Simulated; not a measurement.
Species: Np LXXXIX. Configuration: [He] 2s2 2p1. Method: non-relativistic Kohn-Sham, PBE, spin-polarised, spherical densities, point nucleus; open shells are filled with parallel spins first (spin-orbit coupling, left out, can overturn this in heavy ions); relativity is left out, which matters for an element this heavy; computed with a radial shooting solver on a logarithmic mesh with Libxc functionals.

Normalised radial functions P(r) = r R(r), r in bohr:

r	1s up	2s up	2s down
0.0008291	1.3709	0.4761	0.4755
0.001142	1.8338	0.6364	0.6356
0.001585	2.4429	0.8466	0.8455
0.002183	3.1822	1.1000	1.0986
0.003006	4.0595	1.3961	1.3942
0.004173	5.0561	1.7204	1.7181
0.005747	6.0160	2.0034	2.0007
0.007978	6.7893	2.1554	2.1525
0.01099	7.0733	2.0138	2.0110
0.01513	6.6360	1.4015	1.3992
0.021	5.3502	0.1525	0.1517
0.02892	3.5445	-1.5697	-1.5684
0.03983	1.7848	-3.2829	-3.2794
0.05529	0.5965	-4.1610	-4.1586
0.07614	0.1207	-3.5877	-3.5887
0.1057	0.0111	-2.0041	-2.0076
0.1456	0.0004	-0.6677	-0.6701
0.2005	0.0000	-0.1106	-0.1113
0.2783	0.0000	-0.0065	-0.0066
0.3832	0.0000	-0.0001	-0.0001

1s up: eigenvalue -113919 eV, 0 radial nodes, <r> = 0.0162 bohr, 90 % of the charge inside 0.0288 bohr. 2s up: eigenvalue -27553 eV, 1 radial node at r = 0.0217 bohr, <r> = 0.0658 bohr, 90 % of the charge inside 0.100 bohr. 2s down: eigenvalue -27507 eV, 1 radial node at r = 0.0217 bohr, <r> = 0.0658 bohr, 90 % of the charge inside 0.100 bohr.

The calculation behind this took 0.07 s (wall time) on one thread (processor not recorded).
